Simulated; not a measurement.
Results of a calculation; reference values are marked as such.
Correlation energies from several functionals, in hartree. Species: Rg [Rn] 5f14 6d10 7s1; O4+ [He] 2s2; Fe3+ [Ar] 3d5; Be [He] 2s2; As [Ar] 3d10 4s2 4p3. Code: a radial shooting solver on a logarithmic mesh with Libxc functionals. Model: non-relativistic Kohn-Sham, PBE, spin-polarised, spherical densities, point nucleus. Every spin shell is full or empty, so the densities are truly spherical. Functionals are evaluated on that one density, not self-consistently.

functional,Rg,O4+,Fe3+,Be,As
PW92,-12.087,-0.30772,-2.0229,-0.22437,-2.9270
VWN5,-12.133,-0.30914,-2.0332,-0.22511,-2.9411
Wigner,-6.0209,-0.20650,-1.1359,-0.18369,-1.6709
PBE,-7.3495,-0.10089,-1.0264,-0.085423,-1.5581
PBEsol,-8.1628,-0.12483,-1.1810,-0.10441,-1.7847
LYP,-6.1981,-0.12386,-1.0527,-0.095138,-1.5567
PW91,-7.8488,-0.11696,-1.1228,-0.094175,-1.6918
AM05,-11.469,-0.27003,-1.8581,-0.19651,-2.7020
OP (B88),-6.1180,-0.13401,-1.0195,-0.099795,-1.4963
revTPSS,-7.3933,-0.10735,-1.0471,-0.092460,-1.5859
SCAN,-7.4014,-0.10284,-1.0187,-0.083414,-1.5690
r2SCAN,-7.4001,-0.10319,-1.0260,-0.083600,-1.5802
B95,-9.1889,-0.13225,-1.2262,-0.092817,-1.8590
Tao-Mo,-7.2214,-0.079326,-0.96922,-0.064375,-1.4861

Cost: 5 timed runs behind this took 0.13 to 0.54 s of wall time each (median 0.21 s), on one thread (processor not recorded).
